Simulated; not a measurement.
The gradient vanishes at this geometry of HfF(OH)3 (point group C3v).

```xyz
8

Hf    -0.0841    -0.0001     0.3960
F     -0.4809     0.0000     2.2935
O      1.8379    -0.0010     0.1816
H      2.7370     0.0008    -0.1571
O     -0.8597     1.5920    -0.3821
H     -1.1448     2.2922    -0.9750
O     -0.8612    -1.5912    -0.3823
H     -1.1440    -2.2927    -0.9748
```
Charge 0, spin multiplicity 1.

Is this stationary point a minimum or a saddle point for PBE/def2-TZVP with def2 ECPs, restricted as run? Give the evidence from the Hessian.

First-order saddle, 177i cm⁻¹. Vibrational wavenumbers (cm⁻¹): 177i, 83, 85, 143, 160, 160, 177, 177, 207, 209, 226, 598 (the lowest ones). The lowest imaginary mode moves mainly H8, H6, H4. Stepping along it and relaxing lowers the energy by 0.017 eV: the bonds are kept, in a shape that is tetrahedral (that point against this one: sorted bond angles differing by up to 17°), and the point group is then C3 (minimum). Spin–orbit coupling is left out, which matters for heavy atoms.
